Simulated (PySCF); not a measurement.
## Identify the compound

Molecular formula: C₇H₄ClFO. Simulated spectra:

¹H NMR (300 MHz, computed): δ 8.68 (m, 2H), 7.46 (m, 2H).

¹³C{¹H} NMR (computed): δ 178.1 (C), 175.2 (C), 142.4 (CH, 2C), 132.3 (C), 121.8 (CH, 2C).

- PBE0/pcSseg-1 with gauge-including orbitals
- geometry from GFN2-xTB
- code: PySCF 2.14.0 with density-fitted response routines
- no solvent, single conformer, rapidly exchanging positions averaged, non-relativistic Hamiltonian

Referencing at the same level of theory: TMS for ¹H and ¹³C.

**Question.** Which candidate is it?
A. O=C(Cl)c1cccc(F)c1
B. O=C(Cl)c1ccc(F)cc1
C. O=C(F)c1cccc(Cl)c1
D. O=c1cccc(F)c(Cl)c1
E. O=C(Cl)c1ccccc1F

**Answer.** B. 

The formula gives 5 degrees of unsaturation (1 ring in the answer). 5 carbon signals for 7 carbons: some carbons are equivalent by symmetry or fast rotation. Carbon types of the structure: 3 × C, 4 × CH, which accounts for all hydrogens. δC 178.1: aromatic carbon bearing fluorine; an ipso carbon deshielded by its heteroatom. δC 175.2: carbonyl carbon. δC 142.4, 121.8: aromatic CH. δC 132.3: substituted aromatic carbon. δH 8.68, 7.46: hydrogen on an aromatic CH.

The others: O=C(Cl)c1ccccc1F would give 7 carbon signals, not 5; O=C(Cl)c1cccc(F)c1 would give 7 carbon signals, not 5; O=C(F)c1cccc(Cl)c1 would give 7 carbon signals, not 5; O=c1cccc(F)c(Cl)c1 would give 7 carbon signals, not 5.

Carbons that carry Cl, above all several Cl atoms, come out too deshielded, partly because spin–orbit coupling is missing. Splittings by ¹⁹F in the carbon and heteronuclear signals aren't shown, as no couplings were computed. Shifts are as computed. Against solution values, carbons near 30 ppm lie about +3 ppm off and those near 130 ppm about +5 ppm; carbons on Cl a further +6 ppm. Of 1211 compounds with measured shifts, 218 miss one by over three times the rms of a fit or turn the order of signals round; such compounds aren't used in these exercises. No couplings were computed; multiplicities are counted from neighbouring protons, with m where these are inequivalent, close in shift, in a saturated or five-membered ring or joined by F or P, and br s for small geminal =CH2 splittings.

Timing: 5 timed runs behind this (PBE0/pcSseg-1 NMR shielding; inputs of 14 atoms) needed 29 s to 1.8 min of wall time each (median 37 s), on one thread of Arm Neoverse N1 or Arm Neoverse V1 (where recorded). Some hosts were shared with other jobs, which can slow a run.
